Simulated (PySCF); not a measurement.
The aim was a calculation of C2H8GaN, charge +1, doublet, at a GFN2-xTB geometry (such geometries of metal compounds can be far from the true shape) (a state made from the parent by changing its charge; the spin is typed, not shown lowest) with HF/6-31G* (PySCF).

Here is a job for PySCF.
```python
from pyscf import gto, scf

mol = gto.M(
    atom='''
Ga   -0.01353999    0.00429168   -0.01046814
C    -1.56671247   -1.37717428   -0.07443168
H    -1.37032347   -1.80800253   -0.20483547
H    -2.28740318   -1.01285704   -0.80790788
H    -1.99052343   -1.42488632    0.93014957
C     0.16787923    1.82055303   -1.00704532
H     1.02507073    1.73089935   -1.67656798
H     0.33897293    2.58538960   -0.24757334
H    -0.76405407    1.98005687   -1.55125884
N     1.41077542   -0.44716397    1.09070983
H     1.51989193   -0.19217765    2.06889340
H     2.22564867   -0.99502111    0.82688852
''',
    basis='6-31g*',
    charge=1,
    spin=1,
    verbose=4,
)

mf = scf.UHF(mol)
mf.kernel()
```

What the program printed (banner, timings and long lists left out):

```
PySCF version 2.14.0

[INPUT] verbose = 4
[INPUT] num. atoms = 12
[INPUT] num. electrons = 57
[INPUT] charge = 1
[INPUT] spin (= nelec alpha-beta = 2S) = 1
[INPUT] symmetry False subgroup None
[INPUT] Mole.unit = angstrom
[INPUT] Symbol           X                Y                Z      unit          X                Y                Z       unit  Magmom
[INPUT]  1 Ga    -0.013539990000   0.004291680000  -0.010468140000 AA   -0.025586872829   0.008110099814  -0.019781917634 Bohr   0.0
[INPUT]  2 C     -1.566712470000  -1.377174280000  -0.074431680000 AA   -2.960657484241  -2.602482214995  -0.140655490191 Bohr   0.0
[INPUT]  3 H     -1.370323470000  -1.808002530000  -0.204835470000 AA   -2.589536060364  -3.416629614221  -0.387082938897 Bohr   0.0
[INPUT]  4 H     -2.287403180000  -1.012857040000  -0.807907880000 AA   -4.322565546659  -1.914022408938  -1.526724627078 Bohr   0.0
[INPUT]  5 H     -1.990523430000  -1.424886320000   0.930149570000 AA   -3.761544127230  -2.692644903439   1.757727942182 Bohr   0.0
[INPUT]  6 C      0.167879230000   1.820553030000  -1.007045320000 AA    0.317245766703   3.440346621947  -1.903039849825 Bohr   0.0
[INPUT]  7 H      1.025070730000   1.730899350000  -1.676567980000 AA    1.937102938008   3.270925720688  -3.168254311415 Bohr   0.0
[INPUT]  8 H      0.338972930000   2.585389600000  -0.247573340000 AA    0.640566001341   4.885678269299  -0.467845808344 Bohr   0.0
[INPUT]  9 H     -0.764054070000   1.980056870000  -1.551258840000 AA   -1.443852936659   3.741765195364  -2.931454355910 Bohr   0.0
[INPUT] 10 N      1.410775420000  -0.447163970000   1.090709830000 AA    2.665979167068  -0.845017436073   2.061142860071 Bohr   0.0
[INPUT] 11 H      1.519891930000  -0.192177650000   2.068893400000 AA    2.872179486637  -0.363163125763   3.909641906920 Bohr   0.0
[INPUT] 12 H      2.225648670000  -0.995021110000   0.826888520000 AA    4.205866435802  -1.880317386061   1.562592838347 Bohr   0.0

nuclear repulsion = 273.270523220397
number of shells = 46
number of NR pGTOs = 208
number of NR cGTOs = 90
basis = 6-31g*
ecp = {}

******** <class 'pyscf.scf.uhf.UHF'> ********
method = UHF
initial guess = minao
damping factor = 0
level_shift factor = 0
DIIS = <class 'pyscf.scf.diis.CDIIS'>
diis_start_cycle = 1
diis_space = 8
diis_damp = 0
SCF conv_tol = 1e-09
SCF conv_tol_grad = None
SCF max_cycles = 50
direct_scf = True
direct_scf_tol = 1e-13
number electrons alpha = 29  beta = 28
Set gradient conv threshold to 3.16228e-05
init E= -2057.08772185186

cycle= 1 E= -2056.40710852837  delta_E= 0.681  |g|= 0.353  |ddm|= 2.17
cycle= 2 E= -2056.49240493144  delta_E= -0.0853  |g|= 0.184  |ddm|= 0.597
cycle= 3 E= -2056.51090520901  delta_E= -0.0185  |g|= 0.0685  |ddm|= 0.19
cycle= 4 E= -2056.51879878585  delta_E= -0.00789  |g|= 0.035  |ddm|= 0.132
cycle= 5 E= -2056.52324286116  delta_E= -0.00444  |g|= 0.0273  |ddm|= 0.0969
cycle= 6 E= -2056.52675419436  delta_E= -0.00351  |g|= 0.0162  |ddm|= 0.108
cycle= 7 E= -2056.52821670996  delta_E= -0.00146  |g|= 0.0122  |ddm|= 0.071
cycle= 8 E= -2056.52886813312  delta_E= -0.000651  |g|= 0.00693  |ddm|= 0.0554
cycle= 9 E= -2056.52908212061  delta_E= -0.000214  |g|= 0.00419  |ddm|= 0.0393
cycle= 10 E= -2056.52914065  delta_E= -5.85e-05  |g|= 0.00155  |ddm|= 0.0299
cycle= 11 E= -2056.52914436409  delta_E= -3.71e-06  |g|= 0.000509  |ddm|= 0.00484
cycle= 12 E= -2056.52914496142  delta_E= -5.97e-07  |g|= 0.000271  |ddm|= 0.00165
cycle= 13 E= -2056.52914515234  delta_E= -1.91e-07  |g|= 0.000174  |ddm|= 0.000868
cycle= 14 E= -2056.52914525458  delta_E= -1.02e-07  |g|= 0.000104  |ddm|= 0.000706
cycle= 15 E= -2056.52914529973  delta_E= -4.51e-08  |g|= 6.4e-05  |ddm|= 0.000482
cycle= 16 E= -2056.52914531705  delta_E= -1.73e-08  |g|= 3.8e-05  |ddm|= 0.000321
cycle= 17 E= -2056.52914532486  delta_E= -7.81e-09  |g|= 1.53e-05  |ddm|= 0.00029
cycle= 18 E= -2056.52914532573  delta_E= -8.67e-10  |g|= 7.06e-06  |ddm|= 8.47e-05
Extra cycle  E= -2056.5291453258  delta_E= -7.37e-11  |g|= 4.55e-06  |ddm|= 1.23e-05
converged SCF energy = -2056.5291453258  <S^2> = 0.76470394  2S+1 = 2.0146503
```

Task: Find the mistake and give the fix.

Result: Atom 3 was placed far too close to atom 2. The run ends without an error, but with the wrong result: -2056.52915 Eh against -2057.53865 Eh for the correct input (633.5 kcal/mol). Signs: nuclear repulsion 273.27 Eh in place of 268.43 Eh. Mend: move it back to a bonding distance.
```diff
     atom='''
-Ga   -0.01353999    0.00429168   -0.01046814
-C    -1.56671247   -1.37717428   -0.07443168
-H    -1.37032347   -1.80800253   -0.20483547
-H    -2.28740318   -1.01285704   -0.80790788
-H    -1.99052343   -1.42488632    0.93014957
-C     0.16787923    1.82055303   -1.00704532
-H     1.02507073    1.73089935   -1.67656798
-H     0.33897293    2.58538960   -0.24757334
-H    -0.76405407    1.98005687   -1.55125884
-N     1.41077542   -0.44716397    1.09070983
-H     1.51989193   -0.19217765    2.06889340
-H     2.22564867   -0.99502111    0.82688852
+Ga   -0.013540    0.004292   -0.010468
+C    -1.566712   -1.377174   -0.074432
+H    -1.130292   -2.334570   -0.364218
+H    -2.287403   -1.012857   -0.807908
+H    -1.990523   -1.424886    0.930150
+C     0.167879    1.820553   -1.007045
+H     1.025071    1.730899   -1.676568
+H     0.338973    2.585390   -0.247573
+H    -0.764054    1.980057   -1.551259
+N     1.410775   -0.447164    1.090710
+H     1.519892   -0.192178    2.068893
+H     2.225649   -0.995021    0.826889
 ''',
```
